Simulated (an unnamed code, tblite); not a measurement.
Cost and result up the ladder for InMe2(PH2) (C2H8InP) (12 atoms). Charge 0, multiplicity 1. Geometry: PBE0-D4/def2-SVP.

```tsv
atom	x (Å)	y (Å)	z (Å)
In1	0.025	-0.070	0.152
C2	-1.916	-0.510	-0.713
H3	-2.591	0.350	-0.583
H4	-2.365	-1.370	-0.191
H5	-1.840	-0.747	-1.784
C6	1.891	-0.301	-0.929
H7	2.754	-0.003	-0.318
H8	1.871	0.311	-1.844
H9	2.016	-1.353	-1.232
P10	0.107	0.593	2.587
H11	1.066	1.629	2.367
H12	-1.018	1.471	2.490
```

The unnamed code on 4 threads of Intel Xeon on a shared host; xTB runs through tblite. Times are rough, summed over both states, and most runs start from the orbitals of an earlier one. PBE0-D4/def2-TZVP serves as the yardstick here, not as an exact answer. The other state is a doublet.

In the def2 sets In takes a core potential; there is no spin–orbit coupling. The xTB rows come from tblite.

Raw xTB energies of ions are shifted by several eV.

| level | functions | vertical IE (eV) | difference from PBE0-D4/def2-TZVP (eV) |
| --- | --- | --- | --- |
| PBE-D4/def2-TZVP | 197 | 8.30 | -0.13 |
| r2SCAN-D4/def2-TZVP | 197 | 8.31 | -0.11 |
| PBE0-D4/def2-TZVP (with forces) | 197 | 8.42 | 0.00 |
| GFN1-xTB | 42 | 12.69 | 4.27 |
| GFN2-xTB | 34 | 12.26 | 3.84 |

Task: Estimate how long each takes.

Result: PBE-D4/def2-TZVP 11 s; r2SCAN-D4/def2-TZVP 19 s; PBE0-D4/def2-TZVP (with forces) 20 s. On shared hardware such times vary by a factor of up to 3.
